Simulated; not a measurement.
Reactions of `BCS[SiH](F)Cl`.

Calculated with an electronic-structure code (gas phase, PBE0-D4/def2-TZVP geometries, no zero-point term in ΔE). CCSD(T)/CBS is the MP2 limit (def2-TZVPP, def2-QZVPP) plus CCSD(T) − MP2 in def2-TZVPP, frozen cores. This one scheme is used for every species. Functionals use def2-TZVPP. For Ga outer-core shells are correlated without core-valence functions, which leaves a few kJ/mol of doubt a bond. Scalar relativity is left out up to krypton. One conformer a species, not always the lowest. Close contacts that the SMILES don't draw, and that count in the energies: S···B 2.11 Å in `BCS[SiH](F)Cl`.

| reaction | PBE-D4 (eV) |
| --- | --- |
| `BCS[SiH](F)Cl` + `CC(=S)CF` → `CC(=S)[SiH](F)Cl` + `BCSCF` | 1.14 |
| `BCS[SiH](F)Cl` + `[SH][GaH][Cl]` → `BCS[SiH2]F` + `[SH][Ga]([Cl])[Cl]` | 0.37 |
| `BCS[SiH](F)Cl` + `C#C[SiH2]O` → `BO[SiH2]C#C` + `CS[SiH](F)Cl` | -0.95 |
| `BCS[SiH](F)Cl` → `F[Si]Cl` + `BCS` | 2.51 |

(1) Give the CCSD(T)/CBS values in the same order. (Estimate.)

Largest T1 diagnostic: 0.015, for `CC(=S)CF`.

Answers

(1) The program gave: 1.03, 0.19, -1.14, 2.48 eV.

Wall times of runs on species here (3 to 11 atoms): PBE-D4/def2-TZVPP single point (12 runs), 0.91 to 12 s each; PBE0-D4/def2-TZVP vibrational analysis (11 runs), 9.5 s to 8 min each. They ran on 2 to 4 threads of various AMD EPYC, Arm Neoverse and Intel Xeon processors (where recorded). Some hosts were shared, and the program was a development build.
